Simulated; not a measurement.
Reaction (ligand exchange at the Si–C bond): `C=C[Si](O)(O)O` + `O[SiH2]F` → `O[Si](O)(O)O[SiH2]F` + `C=C`

Computed with an electronic-structure code on PBE0-D4/def2-TZVP structures; ΔE is electronic, products minus reactants. CCSD(T)/CBS adds triple-zeta CCSD(T) − MP2 to the extrapolated MP2 energy (def2 sets, frozen cores). This one scheme is used for every species. Functionals use def2-TZVPP. HSE06 is defined as in plane-wave codes. Each species was taken in one conformer, which may not be the lowest.

Task: Is it downhill or uphill in electronic energy at CCSD(T)/CBS, and by how much? (Best estimate.)

Result: Computed: Downhill: ΔE = -1.34 eV.

Task: What do these levels give: r2SCANh-D4, HSE06-D4, ωB97M-V, CAM-B3LYP, MP2/def2-SVP, CCSD(T)/def2-TZVPP? (Best estimate.)

Result: the program gave: r2SCANh-D4 -1.34, HSE06-D4 -1.25, ωB97M-V -1.31, CAM-B3LYP -1.37, MP2/def2-SVP -1.29, CCSD(T)/def2-TZVPP -1.33 eV.

Largest T1 diagnostic among the species: 0.012.

Leaving LDA and LC-ωPBE aside and taking each functional with its dispersion term where it has one, the values, not all of them listed here, spread over 0.30 eV, from BHLYP-D4 to revPBE-D4. From r2SCAN to r2SCAN0 (25 % exact exchange), in def2-TZVPP and without D4, ΔE moves by −0.04 eV.

Wall-clock times of runs on species here (6 to 12 atoms): HSE06-D4/def2-TZVPP single point, 1.7 s on 2 threads; PBE0-D4/def2-TZVP relaxation (4 runs), 2.9 s to 3.6 min each on 2 to 4 threads, plus one NVIDIA H100 GPU for one of the runs. They ran on AMD EPYC 7R13 or Arm Neoverse V1 (where recorded). Some hosts and some GPUs were shared, and the program was a development build.
